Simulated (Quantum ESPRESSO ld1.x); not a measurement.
Species: Pa57+. Configuration: [Ar] 3d10 4s2 4p4 (the NIST ground configuration).

Calculated with ld1.x of Quantum ESPRESSO 7.5: scalar-relativistic Kohn-Sham, LDA (Slater exchange, VWN5 correlation), spin-polarised, spherical densities, point nucleus; open shells are filled with parallel spins first.

Energy parts (eV):
part                      energy
total                  -669121.5
kinetic                 795620.7
electron-nucleus      -1572191.3
Hartree                 116094.9
exchange-correlation     -8645.8

Orbitals (lengths in bohr, moments of r in powers of bohr; r(max) is where P^2 peaks):
orbital  occ.  eigenvalue (eV)  r(max)      <r^2>
1s up       1          -116257  0.0083  0.0002697
1s down     1          -116253  0.0083  0.0002697
2s up       1         -24291.5   0.049   0.004026
2s down     1         -24289.5   0.049   0.004026
2p up       3         -20796.9   0.042   0.003578
2p down     3         -20794.4   0.042   0.003578
3s up       1         -8399.26   0.138    0.02508
3s down     1         -8396.51   0.138    0.02507
3p up       3         -7417.40   0.140    0.02650
3p down     3         -7414.34   0.140    0.02648
3d up       5         -6588.35   0.114    0.02173
3d down     5         -6585.57   0.114    0.02171
4s up       1         -4056.79   0.292    0.09731
4s down     1         -4046.39   0.290    0.09729
4p up       3         -3689.63   0.304     0.1064
4p down     1         -3679.20   0.304     0.1064
4d up       0         -3359.95   0.297     0.1045
4d down     0         -3349.99   0.297     0.1045
5s up       0         -2379.69   0.511     0.2724
5s down     0         -2374.57   0.511     0.2732

The highest occupied level is 4p down at -3679.2 eV. Summed over all electrons, <r^2> = 1.076 bohr^2, which gives a Langevin (diamagnetic) susceptibility term of -0.853 x 10^-6 cm^3/mol. Spin moment in Bohr magnetons: 2. For comparison, the ionisation energy in NIST's Atomic Spectra Database is 3637 eV (theoretical). In exact Kohn-Sham theory the highest level is minus the ionisation energy, but local and semilocal functionals leave it too shallow, through self-interaction and a potential that decays too fast; potentials with the right tail come closer. The density falls to 0.001 e/bohr^3 at r = 0.79 bohr.

Beside tabulated values, note that scalar-relativistic runs lack spin-orbit coupling.

The run behind this needed 0.71 s of wall time on one thread (processor not recorded).
